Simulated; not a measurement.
Input (PBE0/def2-TZVPD):

Input:
```yaml
crystal:
  periodic: [false, false, false]
  atoms:
    - {symbol: V, position_ang: [-0.00000000, -0.00000000, -1.81490819]}
    - {symbol: I, position_ang: [0.00000000, 0.00000000, 0.78760167]}
basis:
  gaussian:
    orbitals: def2-TZVPD
hamiltonian:
  xc: {name: PBE0}
total_charge: 1
magnetization: {spin_polarized: true, initial_magnetization: 3}
```

Output:

```
Functional definition: PBE0
integrals: 0.04 GiB planned
966 factors; their error is unknown
mean field: 0.50 GiB planned
mean field evaluation 1: about -33755.2491 eV, gradient 8.0e1 eV
mean field evaluation 2: about -33644.6289 eV, gradient 1.4e2 eV
mean field evaluation 4: about -33601.1910 eV, gradient 1.9e2 eV
mean field evaluation 8: about -33775.4436 eV, gradient 6.7e-1 eV
mean field evaluation 16: about -33775.8176 eV, gradient 3.8e-1 eV
mean field evaluation 32: about -33775.8444 eV, gradient 2.5e-5 eV
mean field evaluation 64: about -33775.7564 eV, gradient 2.4e0 eV
mean field -33775.84443846 eV, -1241.2393890236 hartree, gradient 6.0e-6 eV, S^2 3.864270; 8 other end points of the search recorded, 0 dependent functions left out
reference -33775.84446636 eV, -1241.2393900490 hartree; 25, 22 occupied and 82, 85 virtual orbitals, 966 factors
Total energy: -33775.84446636 eV, -1241.2393900490 hartree
```

This state (charge 1, quartet) is run at the relaxed geometry of the species with charge 0 and multiplicity 5.

The determinant is spin-contaminated: <S^2> is 3.86 against 3.75 for a pure state.
